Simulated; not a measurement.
The numbers below are computed, except where a source is named.
Effect of the nuclear size on the seaborgium ion Sg2+, [Rn] 5f14 6d3 7s1. Level of theory: Dirac Kohn-Sham, BLYP, spin-unpolarised, spherical densities, finite nucleus; open shells fill j = l - 1/2 first; Fermi nuclear charge, rms radius 5.97 fm (a radial shooting solver on a logarithmic mesh with Libxc functionals). The rms radius is varied about that value; shifts are against it.

rms radius (fm),total energy shift (eV),density at nucleus (e/bohr^3),1s1/2 shift (meV),2s1/2 shift (meV),6s1/2 shift (meV),6p1/2 shift (meV),7s1/2 shift (meV),6d3/2 shift (meV),7p1/2 (empty) shift (meV)
5.2387,-335,2.279e+07,-123000,-24300,-101,-8.68,-12.9,3.49,-0.244
5.6921,-127,2.132e+07,-46700,-9250,-38.4,-3.31,-4.89,1.33,-0.094
5.9666,0,2.053e+07,0.000,0.000,0.000,0.000,0.000,0.000,0.000
6.2053,112,1.989e+07,41000,8110,33.7,2.91,4.29,-1.17,0.084
6.9511,467,1.816e+07,171000,33800,140,12.2,17.9,-4.86,0.356

Slopes of the eigenvalues against <r^2> in GHz/fm^2, as finite differences over the two radii next to the reference (eigenvalue slopes, not the field-shift constants of lines): 1s1/2 3480000, 2s1/2 688000, 6s1/2 2850, 6p1/2 247, 7s1/2 363, 6d3/2 -98.8, 7p1/2 (empty) 7.04.

Timing: 5 timed runs behind this needed 0.3 s of wall time each, on one thread (processor not recorded).
